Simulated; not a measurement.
All-electron atom: Mg in [He] 2s2 2p5 3s2 3p1 (not the ground configuration). Method: scalar-relativistic Kohn-Sham, AM05, spin-unpolarised, spherical densities, point nucleus; computed with a radial shooting solver on a logarithmic mesh with Libxc functionals.

Unscreened Slater integrals over Kohn-Sham orbitals (cm^-1).

integral    value
F0(3p,3p)   57225
F2(3p,3p)   28454
F0(3p,3s)   64226
G1(3p,3s)   40427
F0(3p,2p)   78979
F2(3p,2p)  9905.8
G0(3p,2p)  3848.2
G2(3p,2p)  3649.0
F0(3p,2s)   78587
G1(3p,2s)  3031.7
F0(3s,3s)   74462
F0(3s,2p)   99530
G1(3s,2p)  6132.5
F0(3s,2s)   99138
G0(3s,2s)  4839.2
F0(2p,2p)  311420
F2(2p,2p)  142280
F0(2p,2s)  300830
G1(2p,2s)  180330
F0(2s,2s)  294260

Derived for the open shells (J is the average intra-shell exchange parameter used in DFT+U). 2p: J = F2/5 = 28460 cm^-1. 3p: J = F2/5 = 5691 cm^-1.

Cost: the run behind this took 0.11 s on one thread (processor not recorded).
